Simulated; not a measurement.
C4H5, doublet, geometry from GFN2-xTB. Base run: BLYP/def2-SV(P) run with an electronic-structure code.

The input:
Input:
```yaml
crystal:
  periodic: [false, false, false]
  atoms:
    - {symbol: C, position_ang: [0.84692229, 1.66620199, -0.08747240]}
    - {symbol: C, position_ang: [0.09879661, 0.62624235, 0.04234718]}
    - {symbol: C, position_ang: [-0.68909255, -0.45553461, 0.18070429]}
    - {symbol: C, position_ang: [-0.31450294, -1.74723046, -0.10483390]}
    - {symbol: H, position_ang: [1.47874189, 2.03273611, 0.71229901]}
    - {symbol: H, position_ang: [0.89057657, 2.24159017, -1.00409682]}
    - {symbol: H, position_ang: [-1.69512568, -0.27739734, 0.54712238]}
    - {symbol: H, position_ang: [0.67137918, -1.97107091, -0.46990799]}
    - {symbol: H, position_ang: [-0.99831246, -2.56393367, 0.03011240]}
basis:
  gaussian:
    orbitals: def2-SV_P_.json
hamiltonian:
  xc: blyp
magnetization: {spin_polarized: true, initial_magnetization: 1}
```
The basis file holds def2-SV(P) in the JSON format of the Basis Set Exchange.

The base run was repeated with changes; each row names its change, and settings that it needs were set with it.

```csv
change,ΔE vs base (µEh)
base,0.0
"final_grid = 6, 12, 29",7.3
"final_grid = 4, 8, 17",507
nuclear_model = gaussian,12.5
lower_state_search = full,0.0
"final_grid = 14, 28, 59",0.2
forces = on,0.0
lower_state_search = light,0.0
"point_charge = charge:0.5 position_ang:-1.0614, 4.8033, -2.8352",-331
"point_charge = charge:-1.0 position_ang:3.1224, 4.4801, -1.6357",-7009
lower_state_search = off,0.0
```
